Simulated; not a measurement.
Isolated molecules relaxed with PBE0-D4/def2-TZVP; ΔE leaves out vibrations. CCSD(T)/CBS is the MP2 limit (def2-TZVPP, def2-QZVPP) plus CCSD(T) − MP2 in def2-TZVPP, frozen cores. For Ge outer-core shells are correlated without core-valence functions, which leaves a few kJ/mol of doubt a bond. Scalar relativity is left out up to krypton. One conformer a species, not always the lowest.

Consider the redistribution: `C[Si](C)(F)BF` + `[AlH2][CH2][GeH3]` → `C[Si](C)(F)[AlH2]` + `FB[CH2][GeH3]`.

`C[Si](C)(F)BF`:

Cartesian coordinates in Å:
```
C -0.901 -0.652 -1.331
Si 0.436 -0.149 -0.133
C -0.005 -0.645 1.610
F 1.784 -0.939 -0.541
B 0.825 1.851 -0.255
F -0.154 2.699 0.036
H -1.100 -1.725 -1.258
H -0.620 -0.429 -2.363
H -1.831 -0.119 -1.111
H 0.803 -0.417 2.309
H -0.209 -1.718 1.666
H -0.900 -0.112 1.943
H 1.872 2.355 -0.570
```

`[AlH2][CH2][GeH3]`:

Cartesian coordinates in Å:
```
Al 1.637 0.301 0.749
C -0.017 0.812 -0.135
Ge -1.216 -0.698 -0.482
H 1.713 0.271 2.335
H 2.901 -0.120 -0.115
H 0.185 1.278 -1.105
H -0.583 1.524 0.475
H -1.590 -1.397 0.839
H -0.520 -1.734 -1.387
H -2.511 -0.236 -1.174
```

`C[Si](C)(F)[AlH2]`:

Z-matrix (Å, degrees):
```
C
Si 1 1.870
H 1 1.094 2 110.7
H 1 1.094 2 110.5 3 -119.4
H 1 1.092 2 111.5 3 120.2
C 2 1.868 1 109.6 3 63.6
F 2 1.624 1 106.7 3 178.8
Al 2 2.483 1 113.1 3 -64.8
H 6 1.092 2 111.6 1 176.2
H 6 1.094 2 110.3 1 -64.1
H 6 1.094 2 110.7 1 55.5
H 8 1.592 2 120.7 1 -55.7
H 8 1.593 2 121.6 1 123.9
```

`FB[CH2][GeH3]`:

Z-matrix (Å, degrees):
```
C
B 1 1.539
Ge 1 1.979 2 108.7
H 1 1.092 2 112.6 3 115.9
H 1 1.092 2 113.6 3 -117.9
F 2 1.330 1 119.9 3 92.8
H 2 1.201 1 123.7 3 -84.4
H 3 1.536 1 110.0 2 -61.7
H 3 1.537 1 110.2 2 58.8
H 3 1.537 1 108.5 2 178.4
```

```tsv
species	MP2/def2-TZVPP energy (Eh)
`C[Si](C)(F)BF`	-593.64527
`[AlH2][CH2][GeH3]`	-2359.76225
`C[Si](C)(F)[AlH2]`	-711.65362
`FB[CH2][GeH3]`	-2241.76619
```

**Question.** Work out ΔE.

**Answer.** ΔE = (-711.65362) + (-2241.76619) − (-593.64527) − (-2359.76225) = -0.01229 Eh = -7.7 kcal/mol. CCSD(T)/CBS gives -8.0 kcal/mol.

Largest T1 diagnostic among the species: 0.012.

Wall-clock times of runs on species here (10 to 13 atoms): PBE0-D4/def2-TZVPP single point (4 runs), 2.3 to 6.5 s each on 2 to 4 threads, plus one NVIDIA H100 GPU for one of the runs; MP2/def2-QZVPP single point (4 runs), 11 to 49 s each on 2 to 4 threads, plus one NVIDIA H100 GPU for one of the runs; PBE0-D4/def2-TZVP vibrational analysis (3 runs), 99 s to 2.8 min each on 4 threads; CCSD(T)/def2-TZVPP single point (4 runs), 76 s to 6.5 min each on 2 to 4 threads, plus one NVIDIA H100 GPU for one of the runs. They ran on various AMD EPYC and Arm Neoverse processors (where recorded). Some hosts and some GPUs were shared, so the times are rough. The program was a development build.
